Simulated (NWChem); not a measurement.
|  | SMILES | formula | geometry optimised at |
|---|---|---|---|
| A | [CH3][Be][SeH] | CH4BeSe | PBE0/def2-SVP |
| B | [SeH][Se]Br | HSe2Br | PBE0/def2-SVP |
| C | [Cd]([Br])[SeH] | CdHSeBr | PBE0/def2-SVP |
| D | [SeH][Zn][Br] | ZnHSeBr | PBE0/def2-SVP |

Q: Rank by static isotropic polarisability, lowest first, as NWChem gives it at PBE0/def2-SVPD; def2 core potentials past Kr. Flexible species stand in one conformer each, which need not be the lowest.

A: A (58.5 bohr³), D (77.1 bohr³), B (83.3 bohr³), C (86.0 bohr³)
